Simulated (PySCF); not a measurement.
Ions at one geometry of [Ra(CO)]2+

PySCF 2.14.0, RKS PBE0, Ra CRENBL with ECP78, C def2-SVP, O def2-SVP; non-relativistic Hamiltonian with scalar-relativistic core potentials where named; density fitting; no spin-orbit coupling; singlets restricted, open shells unrestricted. The geometry is relaxed for charge +2, singlet, vacuum:

```xyz
3

Ra    0.0000    0.0000   -0.6357
C     0.0000    0.0000    2.4911
O     0.0000    0.0000    3.6080
```

Energies count from the relaxed state; an electron taken off or put on is at rest in vacuum. Charges and spins are Mulliken's.

```tsv
state	energy (eV)	spin squared	charge on Ra1 (e)	spin on Ra1 (e)	dipole about the centre of mass (D)
charge +2, singlet, vacuum	0.00	0.00	1.91	0.00	1.50
charge +1, doublet, vacuum	-9.32	0.75	0.93	1.00	0.65
```

Q: What does the state charge +3, doublet, vacuum give?

A: energy (eV) 23.47, spin squared 0.77, charge on Ra1 (e) 2.02, spin on Ra1 (e) 0.01, dipole about the centre of mass (D) 9.46.

With an electron taken off (doublet) the charges change, summed by element, by Ra +0.11 e, C +0.59 e, O +0.30 e. The vertical ionisation energy is 23.47 eV, against −ε(HOMO) = 20.41 eV of the relaxed state. The level lies 3.1 eV too high, as is usual for semilocal functionals and global hybrids, which keep a self-interaction error.

With an electron put on (doublet) the charges change, summed by element, by Ra -0.98 e, C +0.03 e, O -0.05 e. The vertical electron affinity is 9.32 eV, against −ε(LUMO) = 10.78 eV of the relaxed state.

Open shells may have lower solutions than those found.

Run times: 4 timed runs behind this (inputs of 3 atoms) needed 0.6 to 6.3 s of wall time each, on 2 threads of AMD EPYC 7R43 (Zen 3). The hosts were shared with other jobs.
